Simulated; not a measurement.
The gradient vanishes at this geometry of C2H7NSi, reached from a start meant as C2H7NSi.

```xyz
11

H      0.8726     1.3379    -1.2565
N     -1.0360     0.7265     0.2196
C      1.3644    -0.6210    -0.4750
Si    -0.1533    -0.9000     0.5873
C      1.6113     0.4764    -1.2259
H      2.1055    -1.4297    -0.4747
H     -1.2374    -1.8705     0.2126
H     -0.1145    -0.8370     2.0879
H     -0.3095     1.1742    -0.4603
H     -1.9372     0.6161    -0.2538
H     -1.1660     1.3270     1.0387
```
Charge 0, spin multiplicity 1.

Q: A frequency calculation with PBE/def2-TZVP, restricted follows. What does it show?

A: Minimum. Vibrational wavenumbers (cm⁻¹): 72, 268, 292, 432, 462, 526, 561, 612, 659, 730, 840, 851, 917, 949, 972, 1200, 1233, 1417, 1500, 1555, 2108, 2121, 2343, 2700, 3021, 3396, 3479. Another start of this set ends 2.73 eV lower at this level ([H]/N=[SiH]\CC; Cs).
